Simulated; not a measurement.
Reactions of BH₇OSi₂, SMILES `B[SiH](O)[SiH3]`.

Computed with an electronic-structure code on PBE0-D4/def2-TZVP structures; ΔE is electronic, products minus reactants. CCSD(T)/CBS adds triple-zeta CCSD(T) − MP2 to the extrapolated MP2 energy (def2 sets, frozen cores). DFT in def2-TZVPP. B3LYP here is the variant with VWN-RPA as its local correlation; programs differ in this. For Ge outer-core shells are correlated without core-valence functions, which leaves a few kJ/mol of doubt a bond. Scalar relativity is left out up to krypton. Each species was taken in one conformer, which may not be the lowest.

```
                                                                            reaction  B3LYP-D4 (kJ/mol)  CCSD(T)/CBS(def2) (kJ/mol)
                      `B[SiH](O)[SiH3]` + `N=C(O)Cl` → `BOC(=N)Cl` + `O[SiH2][SiH3]`               -119                        -119
                            `B[SiH](O)[SiH3]` + `C=CCN` → `BNCC=C` + `O[SiH2][SiH3]`               -184                        -181
`B[SiH](O)[SiH3]` + `N=[C]1[CH2][GeH2]1` → `[SiH3]/N=[C]1/[CH2][GeH2]1` + `B[SiH2]O`                -49                         -49
                        `B[SiH](O)[SiH3]` + `CCB(O)O` → `CCB(O)O[SiH3]` + `B[SiH2]O`                -83                         -85
```

Largest T1 diagnostic: 0.014, for `BOC(=N)Cl`.

Wall-clock times of runs on species here (6 to 15 atoms): PBE0-D4/def2-TZVPP single point (11 runs), 1.9 to 22 s each on 2 to 4 threads, plus one NVIDIA H100 GPU for one of the runs; PBE0-D4/def2-TZVP vibrational analysis (9 runs), 49 s to 4.5 min each on 2 to 4 threads. They ran on various AMD EPYC, Arm Neoverse and Intel Xeon processors (where recorded). Some hosts and some GPUs were shared, and the program was a development build.
